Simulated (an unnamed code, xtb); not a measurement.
One start, two levels: SiH(Me)3 (intended: SMILES C[SiH](C)C), positions of Si1 and C3 exchanged.

```xyz
14

Si    -0.0714     1.0915    -1.4297
C     -1.4781    -0.8837     0.5199
C     -0.0724     0.3869     0.3374
C      1.5958    -0.4581     0.6918
H     -0.2782     1.4871     1.2994
H     -1.3552    -1.7181    -0.1655
H     -1.5115    -1.2918     1.5262
H     -2.4454    -0.4337     0.3174
H      0.7114     1.8331    -1.5592
H      0.0899     0.3146    -2.1733
H     -1.0173     1.5715    -1.6624
H      1.7982    -1.2577    -0.0158
H      1.6163    -0.8907     1.6877
H      2.4179     0.2492     0.6261
```
Charge 0, spin multiplicity 1.

With GFN2-xTB (xtb 6.7.1) the first stationary point (minimum) lies 1591.8 kJ/mol below the start; it is an isomer of the intended structure (relative to the intended bonds: lost Si1–C2, Si1–C4, Si1–H5, C3–H9 …; formed Si1–H9, Si1–H10, Si1–H11, C2–C3 …), SMILES CC(C)[SiH3]; point group Cs.

**Question.** What does PBE0/def2-TZVP, restricted in the unnamed code give from the same start?

**Answer.** The same connectivity: the first stationary point (minimum) lies 1150.3 kJ/mol below the start; it is the isomer that the exchange itself set up, with its bond lengths relaxed (relative to the intended bonds: lost Si1–C2, Si1–C4, Si1–H5, C3–H9 …; formed Si1–H9, Si1–H10, Si1–H11, C2–C3 …), SMILES CC(C)[SiH3]; point group Cs.
Bonds (Å): Si1–C3 1.885, Si1–H9 1.489, Si1–H10 1.490, Si1–H11 1.489, C2–C3 1.527, C2–H6 1.094, C2–H7 1.095, C2–H8 1.093, C3–C4 1.527, C3–H5 1.098, C4–H12 1.094, C4–H13 1.095, C4–H14 1.093; angles (°): C3–Si1–H9 110.8, C3–Si1–H10 110.0, C3–Si1–H11 110.8, H9–Si1–H10 108.3, H9–Si1–H11 108.5, H10–Si1–H11 108.3, C3–C2–H6 111.1, C3–C2–H7 110.9, C3–C2–H8 112.1, H6–C2–H7 107.2, H6–C2–H8 107.6, H7–C2–H8 107.7, Si1–C3–C2 111.2, Si1–C3–C4 111.2 (the first ones only). PBE0: Another start of this set ends 99.6 kJ/mol lower at this level (the intended structure, SMILES C[SiH](C)C; C3v). Bonds are judged by distance (1.2 times the sum of covalent radii, 1.32 for bridging hydrogen, 1.5 where pieces are held stiffly; atoms across a flat four-ring of two O, N, S or halogen bridges, and doubly bridged s-block atoms, are not joined).
